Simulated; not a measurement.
All-electron atom: the cadmium ion Cd2+ in [Kr] 4d9 5p1 (not the ground configuration).

Method: non-relativistic Kohn-Sham, PBE, spin-polarised, spherical densities, point nucleus; open shells are filled with parallel spins first (spin-orbit coupling, left out, can overturn this in heavy ions); relativity is left out, which matters for an element this heavy; computed with a radial shooting solver on a logarithmic mesh with Libxc functionals.

Energy parts (hartree):
part                        energy
total                  -5465.47752
kinetic                 5463.27834
electron-nucleus      -12969.15739
Hartree                 2190.33022
exchange-correlation    -149.92869

Orbitals (lengths in bohr, moments of r in powers of bohr; <r^-3> diverges for s and p1/2; r(max) is where P^2 peaks; r(90%) holds 90 % of the orbital's charge):
| orbital | occ. | eigenvalue (hartree) | r(90%) | <r> | <r^-3> | r(max) |
|---|---|---|---|---|---|---|
| 1s up | 1 | -943.5309 | 0.0564 | 0.03171 | - | 0.02099 |
| 1s down | 1 | -943.5301 | 0.0564 | 0.03171 | - | 0.02099 |
| 2s up | 1 | -137.9136 | 0.211 | 0.1373 | - | 0.1165 |
| 2s down | 1 | -137.9050 | 0.211 | 0.1373 | - | 0.1165 |
| 2p up | 3 | -128.6321 | 0.190 | 0.1173 | 3555 | 0.09128 |
| 2p down | 3 | -128.6253 | 0.190 | 0.1173 | 3556 | 0.09128 |
| 3s up | 1 | -26.36933 | 0.545 | 0.3712 | - | 0.3360 |
| 3s down | 1 | -26.36477 | 0.545 | 0.3712 | - | 0.3360 |
| 3p up | 3 | -22.60023 | 0.545 | 0.3628 | 633.0 | 0.3225 |
| 3p down | 3 | -22.59491 | 0.544 | 0.3627 | 632.9 | 0.3225 |
| 3d up | 5 | -15.62724 | 0.528 | 0.3346 | 99.51 | 0.2662 |
| 3d down | 5 | -15.61935 | 0.528 | 0.3345 | 99.51 | 0.2663 |
| 4s up | 1 | -4.54439 | 1.31 | 0.9060 | - | 0.8211 |
| 4s down | 1 | -4.51201 | 1.31 | 0.9055 | - | 0.8208 |
| 4p up | 3 | -3.33168 | 1.42 | 0.9661 | 108.4 | 0.8552 |
| 4p down | 3 | -3.29865 | 1.42 | 0.9654 | 108.6 | 0.8549 |
| 4d up | 5 | -1.36535 | 1.87 | 1.200 | 11.17 | 0.9641 |
| 4d down | 4 | -1.32996 | 1.87 | 1.197 | 11.23 | 0.9633 |
| 5p up | 1 | -0.62237 | 4.23 | 2.891 | 10.36 | 2.523 |
| 5p down | 0 | -0.57578 | 4.18 | 2.868 | 10.56 | 2.519 |

The highest occupied level is 5p up at -16.936 eV. Summed over all electrons, <r^2> = 35.76 bohr^2, which gives a Langevin (diamagnetic) susceptibility term of -28.3 x 10^-6 cm^3/mol. The electron density at the nucleus is 7.766e+04 e/bohr^3. Spin moment in Bohr magnetons: 2.

The calculation behind this took 0.24 s on one thread (processor not recorded).
